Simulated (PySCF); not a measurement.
# Field gradients at the hydrogen positions

Species: C8H8F2.
Atom-mapped SMILES: `[F:1][CH:2]([F:3])[C:4]1=[CH:5][C:6]2([CH:7]=[CH:8]1)[CH2:9][CH2:10]2` (hydrogens: H11 on C2; H12 on C5; H13 on C7; H14 on C8; H15, H16 on C9; H17, H18 on C10)

Structure used (GFN2-xTB), in Å, numbered top down from 1:
```
atom  x, y, z in Å
F1     2.7578   -1.0480    1.6881
C2     2.7136   -0.1526    0.6703
F3     3.4909   -0.6759   -0.3208
C4     1.3181    0.0834    0.1998
C5     0.2066   -0.5884    0.5641
C6    -0.9340   -0.0124   -0.1539
C7    -0.3601    1.0586   -0.9781
C8     0.9655    1.1084   -0.7612
C9    -2.1052   -0.8654   -0.6188
C10   -2.3127    0.0991    0.4806
H11    3.2124    0.7693    1.0151
H12    0.1367   -1.4015    1.2612
H13   -0.9391    1.6799   -1.6349
H14    1.6753    1.7762   -1.2123
H15   -2.0562   -1.9182   -0.3885
H16   -2.5066   -0.6418   -1.5950
H17   -2.4096   -0.2712    1.4891
H18   -2.8620    1.0067    0.2835
```

Level: PBE0/pcSseg-1 (PySCF, non-relativistic); Q(2H) = 0.00286 b; rigid geometry, the same for H and D, with no vibrational averaging.

**Question.** Rank these positions by the coupling χzz of a deuteron there, largest first.
A. H13 (vinylic hydrogen)
B. H11 (methine hydrogen)
C. H18 (methylene hydrogen)

**Answer.** A (231 kHz), C (222 kHz), B (178 kHz).

**Question.** What are Vzz, η and χzz (234.96 MHz × Q × Vzz) at all hydrogens?

**Answer.** 
| atom | bonded to | bond length (Å) | Vzz (au) | η | χzz (kHz) |
| --- | --- | --- | --- | --- | --- |
| H11 | C2 | 1.103 | 0.2643 | 0.03 | 178 |
| H12 | C5 | 1.073 | 0.3424 | 0.05 | 230 |
| H13 | C7 | 1.074 | 0.3438 | 0.06 | 231 |
| H14 | C8 | 1.074 | 0.3417 | 0.06 | 230 |
| H15 | C9 | 1.079 | 0.3301 | 0.07 | 222 |
| H16 | C9 | 1.079 | 0.3304 | 0.07 | 222 |
| H17 | C10 | 1.079 | 0.3304 | 0.07 | 222 |
| H18 | C10 | 1.079 | 0.3302 | 0.07 | 222 |

**Question.** Give the 2H NMR doublet splittings at H12 for a magnetic field along the z, y and x axes of the gradient: 3χ/2, 3χ(1 + η)/4, 3χ(1 − η)/4.

**Answer.** With |χ| = 230.1 kHz and η = 0.054: 345, 182 and 163 kHz, to first order and without motion.

The structure is a single GFN2-xTB conformer in the gas phase; no vibrational or solvent corrections. GFN2-xTB bond lengths can be off by several hundredths of an ångström, more for odd bonds, and the gradients follow them. The basis is small and wasn't made for field gradients, so the couplings can be 20 % off.

Run time: the PBE0/pcSseg-1 NMR shielding run behind this (18 atoms in its input) took 76 s (wall time) on one thread of Arm Neoverse N1, with a peak memory of 0.94 GiB. The host was shared with other jobs.
